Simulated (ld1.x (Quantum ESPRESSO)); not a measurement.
## Scattering properties, ultrasoft potential for zinc

Zn, ultrasoft, made with ld1.x (Quantum ESPRESSO) 7.5 (PBEsol, scalar-relativistic). Core [Ar], reference 3d10 4s1 4p0 (charge +1). Waves: 4s (bound): rcut 2.05, rcutus 2.35 bohr; 4s channel at -0.2 Ry: rcut 2.05, rcutus 2.35 bohr; 4p (bound, empty): rcut 2.70, rcutus 3.05 bohr; 4p channel at 4.25 Ry: rcut 2.70, rcutus 3.05 bohr; 3d (bound): rcut 0.90, rcutus 1.15 bohr; 3d channel at 3.35 Ry: rcut 0.90, rcutus 1.15 bohr. Local part: all-electron potential smoothed inside 1.25 bohr (lloc = -1). Core correction: Bessel-smoothed model core, default radius (core density twice the valence density). Augmentation charge: built from norm-conserving waves at rcut, not smoothed further.

The phase is arctan(r·u′/u) with u = r·R(r), unwrapped; energies in Ry, scanned from -3 to 5 Ry. A pole is an energy at which the radial function vanishes at the test radius. The pseudo phase is shifted by a multiple of π to meet the all-electron one at the reference energy, and phase errors are pseudo minus all-electron; the curves can meet again beyond the range given. Levels narrower than the energy grid can be missing from the lists of poles. n/a: not evaluated, since a narrow level or a reset projector energy made the automatic matching unsafe.

```json
{"channel": "s", "radius (bohr)": "3.30", "reference energy (Ry)": "-1.03", "poles, all-electron": "-0.61, 3.71", "poles, pseudo": "-0.61, 3.74", "unbroken range about the reference energy with phases within 0.05 rad": "n/a", "phase error 1 Ry above the reference energy (rad)": "n/a"}
{"channel": "p", "radius (bohr)": "3.30", "reference energy (Ry)": "-0.57", "poles, all-electron": "0.18, 4.59", "poles, pseudo": "0.20", "unbroken range about the reference energy with phases within 0.05 rad": "below 1.2", "phase error 1 Ry above the reference energy (rad)": "+0.010"}
{"channel": "d", "radius (bohr)": "3.30", "reference energy (Ry)": "-1.45", "poles, all-electron": "-1.44, 1.62", "poles, pseudo": "-1.44, 1.80, 2.62", "unbroken range about the reference energy with phases within 0.05 rad": "below 0.0", "phase error 1 Ry above the reference energy (rad)": "+0.008"}
```

A Bessel basis up to 400 Ry misses an occupied level by 0.55 Ry, so cutoffs were not judged. Note: ghost state, extra bound levels that the all-electron valence spectrum of the same l lacks: s at -34.3 eV (p not tested) (other channels not judged). Its overlap operator is not positive definite in a basis up to 400 Ry (lowest eigenvalue p -0.11), so the file is unfit for use: the generalised eigenproblem breaks down once the basis is large enough, and its test numbers describe a broken file.

Phases in the s channel:

| E (Ry) | all-electron | pseudo |
| --- | --- | --- |
| -3.00 | 1.353 | 4.494 |
| -2.76 | 1.336 | 4.477 |
| -2.52 | 1.315 | 4.337 |
| -2.28 | 1.287 | 1.287 |
| -2.04 | 1.245 | 1.245 |
| -1.80 | 1.176 | 1.176 |
| -1.56 | 1.032 | 1.032 |
| -1.32 | 0.560 | 0.560 |
| -1.08 | -0.882 | -0.882 |
| -0.84 | -1.414 | -1.414 |
| -0.60 | -1.576 | -1.576 |
| -0.36 | -1.663 | -1.663 |
| -0.12 | -1.729 | -1.729 |
| 0.12 | -1.792 | -1.792 |
| 0.36 | -1.867 | -1.867 |
| 0.60 | -1.974 | -1.974 |
| 0.84 | -2.156 | -2.155 |
| 1.08 | -2.540 | -2.534 |
| 1.32 | -3.310 | -3.296 |
| 1.56 | -3.977 | -3.966 |
| 1.80 | -4.281 | -4.274 |
| 2.04 | -4.429 | -4.425 |
| 2.28 | -4.516 | -4.512 |
| 2.52 | -4.573 | -4.570 |
| 2.76 | -4.614 | -4.611 |
| 3.00 | -4.646 | -4.643 |
| 3.24 | -4.671 | -4.669 |
| 3.48 | -4.694 | -4.691 |
| 3.72 | -4.713 | -4.711 |
| 3.96 | -4.732 | -4.729 |
| 4.20 | -4.750 | -4.746 |
| 4.44 | -4.768 | -4.764 |
| 4.68 | -4.786 | -4.782 |
| 4.92 | -4.807 | -4.802 |

Timing: the run behind this took 1.3 s of wall time on one thread (processor not recorded).
